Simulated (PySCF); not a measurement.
**Telling isomers of C$_{7}$H$_{4}$F$_{2}$ apart by NMR**

- geometry: GFN2-xTB
- σ from GIAO-PBE0/pcSseg-1
- program: PySCF
- single conformer, averaged over atoms made equivalent by symmetry, fast rotation or ring inversion, no solvent, non-relativistic Hamiltonian

Scale: 1H (σref 31.72), 13C (σref 186.93) vs TMS (reference shieldings calculated alike). Splittings of carbon signals by F and P are missing where no couplings were computed. Where no couplings were computed, multiplicities follow the n + 1 count of equivalent neighbours, and m marks all less simple cases (inequivalent or close neighbours, rings, F or P nearby). Shifts are as computed. Against solution values, carbons near 30 ppm lie about +3 ppm off and those near 130 ppm about +5 ppm. Of 1211 compounds with measured shifts, 218 miss one by over three times the rms of a fit or turn the order of signals round; such compounds aren't used in these exercises.

(1) Tabulate the signals of `C#C/C=C(\F)C#CCF`, `FC1(F)c2ccccc21`, `Fc1cc(F)c2c(c1)C2` and their relative energies.

(2) What is the quickest way to tell FC1(F)c2ccccc21 from Fc1cc(F)c2c(c1)C2?

(3) What is the quickest way to tell C#C/C=C(\F)C#CCF from FC1(F)c2ccccc21?

(4) What is the quickest way to tell C#C/C=C(\F)C#CCF from Fc1cc(F)c2c(c1)C2?

## Answers

(1) 
| SMILES | carbon types | δC | δH | E rel. (kcal/mol) |
| --- | --- | --- | --- | --- |
| C#C/C=C(\F)C#CCF | 4×C 2×CH 1×CH2 | 161.6, 104.6, 102.0, 100.6, 90.3, 79.5, 73.7 | 5.58 (m, 2H), 5.49 (m, 1H), 3.40 (d, 1H) | 54.7 |
| FC1(F)c2ccccc21 | 3×C 4×CH | 139.5, 138.7, 121.6, 109.2 | 7.92 (m, 2H), 7.92 (m, 2H) | 0.0 |
| Fc1cc(F)c2c(c1)C2 | 4×C 2×CH 1×CH2 | 175.1, 160.6, 141.0, 110.9, 106.8, 105.9, 26.8 | 7.14 (m, 1H), 6.76 (m, 1H), 3.64 (s, 2H) | 6.1 |

Energies are electronic energies at PBE0/pcSseg-1 on these geometries, without zero-point or thermal terms, each for the one conformer computed, which needn't be the lowest.

(2) Count the carbon signals: 4 against 7. The first has an aromatic CH at 139.5 ppm, the second a three-membered-ring carbon (CH2) at 26.8 ppm. Their most deshielded carbons lie at 139.5 and 175.1 ppm. In the proton spectra the most deshielded non-exchanging signals are 7.92 (m, 2H) and 7.14 (m, 1H).

(3) Count the carbon signals: 7 against 4. The first has a propargylic sp3 CH2 bonded to F at 73.7 ppm, the second an aromatic CH at 139.5 ppm. Their most deshielded carbons lie at 161.6 and 139.5 ppm. In the proton spectra the most deshielded non-exchanging signals are 5.58 (m, 2H) and 7.92 (m, 2H).

(4) Both give the same number of carbon signals, with the same numbers of each carbon type, so the positions decide. The first has a propargylic sp3 CH2 bonded to F at 73.7 ppm, the second a three-membered-ring carbon (CH2) at 26.8 ppm. Their most deshielded carbons lie at 161.6 and 175.1 ppm. In the proton spectra the most deshielded non-exchanging signals are 5.58 (m, 2H) and 7.14 (m, 1H).

Cost: 3 timed runs behind this (PBE0/pcSseg-1 NMR shielding; inputs of 13 atoms) needed 22 to 35 s of wall time each, on one thread of Intel Xeon Platinum 8488C (where recorded). Some hosts were shared with other jobs.
